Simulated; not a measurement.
Reactions of `O[SiH](O)O[SiH](F)F`.

Computed with an electronic-structure code on PBE0-D4/def2-TZVP structures; ΔE is electronic, products minus reactants. CBS: MP2 limit from def2 TZ/QZ plus the TZ coupled-cluster correction, frozen cores. This one scheme is used for every species. DFT in def2-TZVPP. def2 core potentials past Kr. For Br, Ge, I outer-core shells are correlated without core-valence functions, which leaves a few kJ/mol of doubt a bond. Scalar relativity is left out up to krypton. One conformer a species, not always the lowest.

| reaction | PBE-D4 (kcal/mol) | CCSD(T)/CBS(def2) (kcal/mol) |
| --- | --- | --- |
| `O[SiH](O)O[SiH](F)F` + SiH₄ → `F[SiH](F)[SiH3]` + `O[SiH](O)O` | 30.6 | 37.3 |
| `O[SiH](O)O[SiH](F)F` + GeH₄ → `F[SiH](F)[GeH3]` + `O[SiH](O)O` | 27.7 | 33.3 |
| `O[SiH](O)O[SiH](F)F` + `C=C(F)[SiH2]O` → `C=C(F)[SiH](O)O` + `O[SiH2]O[SiH](F)F` | 2.2 | 2.0 |
| `O[SiH](O)O[SiH](F)F` + `O[SiH2]C[SiH](O)Cl` → `O[SiH](O)C[SiH](O)Cl` + `O[SiH2]O[SiH](F)F` | -1.0 | -0.5 |
| `O[SiH](O)O[SiH](F)F` + `O[SiH2]S` → `F[SiH](F)O[SiH2]S` + `O[SiH](O)O` | 1.6 | 1.2 |
| `O[SiH](O)O[SiH](F)F` + `O[CH2][GeH3]` → `OC[SiH](F)F` + `O[SiH](O)[O][GeH3]` | 19.4 | 22.3 |
| `O[SiH](O)O[SiH](F)F` → `O[SiH](F)F` + `O[Si]O` | 58.5 | 64.6 |
| `O[SiH](O)O[SiH](F)F` + `[F][AlH][Br]` → `O[SiH](O)O[SiH2]F` + `[F][Al]([F])[Br]` | -1.5 | -2.1 |
| `O[SiH](O)O[SiH](F)F` + `F[Si](Cl)(Cl)I` → `O[SiH](O)O[Si](F)(F)F` + `Cl[SiH](Cl)I` | -2.0 | -3.5 |
| `O[SiH](O)O[SiH](F)F` + H₂ → `O[SiH2]O[SiH](F)F` + H₂O | 23.5 | 24.3 |

Largest T1 diagnostic: 0.015, for `O[Si]O`.

Wall times of runs on species here (2 to 14 atoms): PBE-D4/def2-TZVPP single point (26 runs), 0.1 to 11 s each on 2 to 4 threads, plus one NVIDIA H100 GPU for 4 of the runs; PBE0-D4/def2-TZVP vibrational analysis (19 runs), 0.15 s to 2.4 min each on 2 to 4 threads, plus one NVIDIA H100 GPU for 2 of the runs. They ran on various AMD EPYC, Arm Neoverse and Intel Xeon processors (where recorded). Some hosts and some GPUs were shared, so the times are rough. The program was a development build.
